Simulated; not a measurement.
All-electron atom: Lr in [Rn] 5f14 7s1.5 7p1.5 (fractional occupations, a model configuration).

All-electron calculation, non-relativistic Kohn-Sham, TASK exchange with Perdew-Wang LDA correlation, spin-polarised, spherical densities, point nucleus; open shells are filled with parallel spins first (spin-orbit coupling, left out, can overturn this in heavy ions); meta-GGA in the generalised Kohn-Sham scheme; relativity is left out, which matters for an element this heavy. Program: a radial shooting solver on a logarithmic mesh with Libxc functionals.

Energy parts (eV):
| part | energy |
|---|---|
| total | -913224.42 |
| kinetic | 913000.34 |
| electron-nucleus | -2167213.52 |
| Hartree | 355205.20 |
| exchange-correlation | -14216.44 |

Orbitals (lengths in bohr, moments of r in powers of bohr; r(max) is where P^2 peaks):
orbital,occ.,eigenvalue (eV),r(max)
1s up,1,-127123.9,0.009746
1s down,1,-127123.8,0.009746
2s up,1,-22604.18,0.05257
2s down,1,-22604.17,0.05257
2p up,3,-21949.44,0.04063
2p down,3,-21949.43,0.04063
3s up,1,-5923.711,0.1411
3s down,1,-5923.708,0.1411
3p up,3,-5595.617,0.1319
3p down,3,-5595.613,0.1319
3d up,5,-4980.820,0.1023
3d down,5,-4980.815,0.1023
4s up,1,-1588.354,0.3032
4s down,1,-1588.345,0.3032
4p up,3,-1430.231,0.2989
4p down,3,-1430.221,0.2989
4d up,5,-1133.288,0.2850
4d down,5,-1133.278,0.2850
4f up,7,-716.9891,0.2366
4f down,7,-716.9795,0.2366
5s up,1,-355.7656,0.6063
5s down,1,-355.7436,0.6063
5p up,3,-289.6483,0.6192
5p down,3,-289.6254,0.6192
5d up,5,-171.1903,0.6495
5d down,5,-171.1616,0.6495
6s down,1,-52.2159,1.302
6s up,1,-52.1761,1.301
6p down,3,-32.9735,1.413
6p up,3,-32.9107,1.411
5f up,7,-27.9488,0.7346
5f down,7,-27.8928,0.7345
7s up,1,-6.0429,3.704
7s down,0.5,-3.9138,3.985
7p up,1.5,-3.1642,4.267

The highest occupied level is 7p up at -3.164 eV. Virial ratio -V/T = 2.00025. The electron density at the nucleus is 7.912e+05 e/bohr^3. Spin moment in Bohr magnetons: 2. The spin density at the nucleus is 6.437 e/bohr^3 (1s -0.008, 2s 0.009, 3s 0.010, 4s -0.007, 5s 0.015, 6s 0.831, 7s 5.588).

Run on one thread of a shared host, so times are rough (Arm Neoverse V2): 0.33 s of CPU time, 0.33 s wall, 15 iterations on 2728 mesh points.

Empty levels of this run are not shown, since the potential may be unsettled where no density lies.
